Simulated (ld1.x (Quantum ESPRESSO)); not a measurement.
Pseudopotential generation for At: PAW, PBE, scalar-relativistic.

The input file (ld1.x (Quantum ESPRESSO) 7.5):

```
&input
   title='At', zed=85., rel=1, dft='PBE', iswitch=3,
   config='[Xe] 4f14 5d10 6s2 6p4 6d-2',
   nld=3, rlderiv=2.05, eminld=-4.0, emaxld=5.0, deld=0.02
 /
 &inputp
   pseudotype=3, lpaw=.true., tm=.true., lloc=-1, rcloc=1.40,
   nlcc=.true., new_core_ps=.true., rcore=1.10,
   which_augfun='BESSEL', rmatch_augfun=1.45,
   file_pseudopw='At.UPF', file_wfcaegen='ae.wfc', file_wfcncgen='nc.wfc', file_beta='beta', file_chi='chi', file_wfcusgen='us.wfc'
 /
6
6S  1  0   2.00   0.00  1.70  1.85  0.0
6S  1  0   0.00  -1.65  1.70  1.85  0.0
6P  2  1   4.00   0.00  1.50  1.90  0.0
6P  2  1   0.00  -0.65  1.50  1.90  0.0
6D  3  2  -2.00   0.10  1.55  1.70  0.0
6D  3  2  -2.00   1.20  1.55  1.70  0.0
 &test
   configts(1)='6s2 6p4'
 /
```

Command:

```bash
ld1.x < At.in > At.out
```

Output (shortened: banner, matrices, multipoles, cross overlaps and the repeated all-electron block are left out):

```
[... start of the log left out ...]
     s(4D/4D) =  1.000000  <r> =   0.4064  <r2> =    0.1903  r(max) =   0.3706
     s(4F/4F) =  1.000000  <r> =   0.4177  <r2> =    0.2071  r(max) =   0.3270
     s(5D/5D) =  1.000000  <r> =   1.1207  <r2> =    1.4413  r(max) =   0.9703
     s(6S/6S) =  1.000000  <r> =   1.9206  <r2> =    4.1427  r(max) =   1.7029
     s(6P/6P) =  1.000000  <r> =   2.4759  <r2> =    6.9490  r(max) =   2.1326

     ------------------------ End of All-electron run ------------------------

     --------------------- Generating PAW atomic setup --------------------

      Generating local potential from pseudized AE potential:
      Matching radius rcloc =   1.4000

      Local pseudo, rcloc= 1.394 Estimated cut-off energy=    12.74 Ry

      Computing core charge for nlcc:

       r > 1.11 : true rho core
      Core charge pseudized with two Bessel functions
      Integrated core pseudo-charge :  28.49
      Wfc-us  6S rcutus= 1.836  Estimated cut-off energy=    13.69 Ry
      Wfc-us  6S rcutus= 1.836  Estimated cut-off energy=    14.28 Ry
      Wfc-us  6P rcutus= 1.882  Estimated cut-off energy=    20.36 Ry
      Wfc-us  6P rcutus= 1.882  Estimated cut-off energy=    20.84 Ry
      Wfc-us  6D rcutus= 1.703  Estimated cut-off energy=    72.59 Ry
      Wfc-us  6D rcutus= 1.703  Estimated cut-off energy=    74.26 Ry

     Required augmentation: BESSEL   radius:    1.450000
     Suggested rho cutoff for augmentation:  46.22 Ry

 %%%%%%%%%%%%%%%%%%%%%%%%%%%%%%%%%%%%%%%%%%%%%%%%%%%%%%%%%%%%%%%%%%%%%%%%%%%%%%
     Error in routine new_paw_hamiltonian (1):
     negative rho
 %%%%%%%%%%%%%%%%%%%%%%%%%%%%%%%%%%%%%%%%%%%%%%%%%%%%%%%%%%%%%%%%%%%%%%%%%%%%%%

     stopping ...
```

The run stopped because the spherical valence density built from the smooth waves and the augmentation charge turned negative at some radius.

The run took about 0.67 s on one core of a shared server CPU.
